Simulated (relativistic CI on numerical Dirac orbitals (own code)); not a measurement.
# Sensitivity of the levels of Hs XCVI to α and to the nuclear radius

Calculated at this level of theory: Dirac-Coulomb-Breit CI, separate exchange-only KLI orbitals for each configuration, derivatives by finite differences, unscaled Slater integrals, QED left out (own radial code, finite nucleus).

Configuration list (outside the closed core [Ne]): 3s²3p, 3s²3d, 3s3p², 3p³, 3s3p3d, 3p3d², 3s3d², 3p²3d. Levels of other configurations are missing.

With x = (α/α₀)² − 1 an excitation energy changes as ω = ω₀ + qx; K = 2q/ω₀ is the relative enhancement. Terms are leading LS components, so labels can repeat. The field-shift factor is F = δν/δ⟨r²⟩ for the transition from the lowest level.

Lowest level 3s²3p ²P°1/2.

| Level | ω₀ (cm⁻¹) | q (cm⁻¹) | K | F (GHz/fm²) |
| --- | --- | --- | --- | --- |
| 3s3p² ⁴P1/2 | 2696599 | 776100 | 0.576 | -197000 |
| 3s²3p ²P°3/2 | 19895483 | 3.342e+07 | 3.36 | -49600 |
| 3s3p² ⁴P3/2 | 22134475 | 3.404e+07 | 3.08 | -238000 |
| 3s3p² ²D5/2 | 22389281 | 3.406e+07 | 3.04 | -243000 |
| 3s²3d ²D3/2 | 22523774 | 3.388e+07 | 3.01 | -161000 |
| 3s3p² ²P1/2 | 22795761 | 3.411e+07 | 2.99 | -244000 |
| 3s²3d ²D3/2 | 23152477 | 3.396e+07 | 2.93 | -138000 |
| 3s3p3d ⁴F°3/2 | 24887612 | 3.428e+07 | 2.75 | -250000 |
| 3s3p3d ²F°5/2 | 25156499 | 3.431e+07 | 2.73 | -243000 |
| 3p³ ²P°3/2 | 25268861 | 3.464e+07 | 2.74 | -352000 |
| 3s3p3d ⁴D°1/2 | 25564993 | 3.449e+07 | 2.7 | -243000 |
| 3s3p3d ²P°3/2 | 25814979 | 3.473e+07 | 2.69 | -322000 |
| 3s²3d ²D5/2 | 26613254 | 3.773e+07 | 2.84 | -48700 |
| 3p²3d ²D3/2 | 28098489 | 3.513e+07 | 2.5 | -438000 |
| 3s3p3d ⁴P°5/2 | 28899471 | 3.834e+07 | 2.65 | -242000 |
| 3s3p3d ²F°7/2 | 29116256 | 3.836e+07 | 2.64 | -243000 |
| 3s3p3d ²F°5/2 | 29258163 | 3.844e+07 | 2.63 | -243000 |
| 3s3p3d ²P°3/2 | 29292153 | 3.843e+07 | 2.62 | -245000 |
| 3p²3d ²D5/2 | 32078242 | 3.919e+07 | 2.44 | -438000 |
| 3s3p² ⁴P5/2 | 42181459 | 6.754e+07 | 3.2 | -292000 |
| 3s3p² ²S1/2 | 42689766 | 6.759e+07 | 3.17 | -292000 |
| 3s3p² ²P3/2 | 42784778 | 6.757e+07 | 3.16 | -292000 |
| 3p³ ²D°5/2 | 44842216 | 6.79e+07 | 3.03 | -354000 |

At this charge energies of transitions that change n are usually good to better than 1 %, and those within a shell (Δn = 0) to a few per cent.
